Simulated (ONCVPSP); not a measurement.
**Transferability test, ONCV potential for molybdenum (Mo)**

ONCVPSP 4.0.1 input, shortened (lines: element, Z, core and valence counts, functional; n l f; lmax; l rc ep ncon nbas qcut; lloc lpopt rc5 dvloc0; l nproj debl; icmod fcfact rcfact), BLYP, fully relativistic:

```
  Mo 42.00    8    2  -106131      upf
    1    0    2.00
    2    0    2.00
    2    1    6.00
    3    0    2.00
    3    1    6.00
    3    2   10.00
    4    0    2.00
    4    1    6.00
    4    2    4.00
    5    0    2.00
    2
    0    2.95    0.00    4    7    1.80
    1    3.10    0.35    5    9    2.80
    2    1.80    0.00    4    7    6.10
    4    5    1.45    3.00
    0    2    2.00
    1    1    0.70
    2    2    2.00
    3    1.75    1.45
```

Open shells are filled in proportion to 2j + 1.

In the p channel the program set the typed energies aside and used 0.050 Ha (j = l + 1/2; the other j can differ).

Energies are relative to the spin-unpolarised reference configuration 4d4 5s2; without spin polarisation the order of configurations can differ from experiment. Not all tests gave a result: 1 of 4 tests not solved or not reliable.

```csv
valence configuration,charge,ΔE all-electron (eV),error AE − PS (meV)
4d5 5s1,0,-0.119,-35
4d5 5s0,+1,6.816,-57
4d4 5s0,+2,22.218,+5.0
```

Note: no bound ghost flagged but for a GHOST(-) flag that falls on a real empty level of the atom; GHOST(+) flagged for p3/2 at 1.41 eV, p1/2 at 3.3 eV, s at 4.6 eV.

The ONCVPSP run behind this took 4.7 s of wall time on one thread (processor not recorded).
